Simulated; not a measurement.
Reactions of `N[SiH](O)Br`.

Gas-phase electronic energies from the program, PBE0-D4/def2-TZVP geometries. CCSD(T)/CBS adds triple-zeta CCSD(T) − MP2 to the extrapolated MP2 energy (def2 sets, frozen cores). This one scheme is used for every species, atoms too. Open shells (•) are unrestricted, without spin–orbit coupling. Spin–orbit coupling would lower the free atoms: a little for O, Si; clearly for Br. For Br outer-core shells are correlated without core-valence functions, so the limit isn't a true one: a few kJ/mol of doubt a bond, and 10 to 20 or more in all where bonds break to atoms. Scalar relativity is left out up to krypton. One conformer a species, not always the lowest.

(1) Order these by ΔE at CCSD(T)/CBS, lowest first. (Best estimate.)
A. `N[SiH](O)Br` + CH₄ → `C[SiH](N)Br` + H₂O
B. `N[SiH](O)Br` → `N[Si]Br` + H₂O
C. `N[SiH](O)Br` + H₂S → `N[SiH](O)S` + HBr
D. `N[SiH](O)Br` + H₂O → `O[SiH](O)Br` + NH₃
E. `N[SiH](O)Br` + `CC[N](C)[Al]([Cl])[Cl]` → `CC[Si](N)(O)Br` + `C[NH][Al]([Cl])[Cl]`
F. `N[SiH](O)Br` + `[CH3][Al]([OH])[OH]` → `O[SiH](O)Br` + `[CH3][Al]([NH2])[OH]`
G. `N[SiH](O)Br` → Br• + 4 H• + N• + O• + Si•
H. `N[SiH](O)Br` + CH₃OH → `CO[SiH](N)O` + HBr

Largest T1 diagnostic: 0.012, for Si•.

Answers

(1) E (-0.68 eV), D (-0.44 eV), H (-0.08 eV), F (+0.04 eV), C (+0.44 eV), A (+1.07 eV), B (+2.38 eV), G (+29.15 eV).

Wall-clock times of runs on species here (2 to 15 atoms): PBE0-D4/def2-TZVP relaxation (17 runs), 0.6 to 59 s each on 2 to 4 threads, plus one NVIDIA H100 GPU for 2 of the runs; PBE0-D4/def2-TZVP vibrational analysis (15 runs), 0.8 s to 2.9 min each on 2 to 4 threads. They ran on various AMD EPYC, Arm Neoverse and Intel Xeon processors (where recorded). Some hosts and some GPUs were shared, so the times are rough. The program was a development build.
